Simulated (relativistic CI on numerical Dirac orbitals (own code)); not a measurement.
Method of calculation: Dirac-Coulomb-Breit CI, separate exchange-only KLI orbitals for each configuration, a model potential for QED, unscaled Slater integrals (own radial code, finite nucleus).

CI space (outside the closed core [Ar] 3d10): 4s2.4p6.4d5, 4s2.4p6.4d4.4f, 4s2.4p5.4d6, 4s2.4p5.4d5.4f, 4s.4p6.4d6, 4s.4p6.4d5.4f, 4s2.4p6.4d3.4f.5s, 4s2.4p6.4d4.5s, 4s2.4p6.4d4.5p, 4s2.4p6.4d4.5d, 4s2.4p5.4d5.5s, 4s2.4p6.4d4.5f, 4s2.4p6.4d3.5s.5p, 4s2.4p6.4d4.5g, 4s.4p6.4d4.4f.5s, 4p6.4d6.4f, 4s2.4p6.4d4.6s, 4p6.4d7, 4p5.4d8, 4p5.4d7.4f, 4s2.4p6.4d3.5s2, 4s2.4p6.4d2.4f.5s2, 4s2.4p5.4d3.4f.5s2, 4s.4p6.4d3.4f.5s2. Double excitations out of closed p, d and f shells are left out; levels of such configurations are missing from the list, as are those of other unlisted configurations, and high levels can miss mixing partners. These lack a partner that the ground configuration has and come out too high: 4s2.4p5.4d5.5s.

At this charge energies of transitions that change n are usually good to better than 1 %, and those within a shell (Δn = 0) to a few per cent.

Outline of the computed level scheme of Ds LXX. Lowest level of each configuration: 4s2.4p6.4d5 2D_5/2 at 0.000 eV; 4s2.4p6.4d4.4f 4G°_5/2 at 358.394 eV; 4s2.4p5.4d6 4G°_11/2 at 450.948 eV.

Some strong electric-dipole decays among the lowest 45 levels: 4s2.4p5.4d6 2D°_5/2 → 4s2.4p6.4d5 2D_5/2 (7.0e+11 s⁻¹); 4s2.4p5.4d6 4D°_7/2 → 4s2.4p6.4d5 2D_5/2 (3.5e+11 s⁻¹); 4s2.4p6.4d4.4f 2F°_7/2 → 4s2.4p6.4d5 2D_5/2 (2.9e+11 s⁻¹); 4s2.4p5.4d6 4D°_7/2 → 4s2.4p6.4d5 2D_5/2 (2.9e+11 s⁻¹); 4s2.4p5.4d6 2D°_5/2 → 4s2.4p6.4d5 4G_7/2 (2.8e+10 s⁻¹); 4s2.4p5.4d6 4D°_7/2 → 4s2.4p6.4d5 2G_9/2 (2.6e+10 s⁻¹); 4s2.4p5.4d6 4G°_11/2 → 4s2.4p6.4d5 2H_11/2 (2.4e+10 s⁻¹); 4s2.4p5.4d6 4F°_9/2 → 4s2.4p6.4d5 4G_7/2 (1.6e+10 s⁻¹).

LS names give the leading component of a level, which can be under half, so a name can repeat, a term be missing and a line seem to break the LS rules.

Time and hardware: the calculation behind this took 15 s on one thread of Arm Neoverse V2. The host was shared with other jobs, which can slow a run.
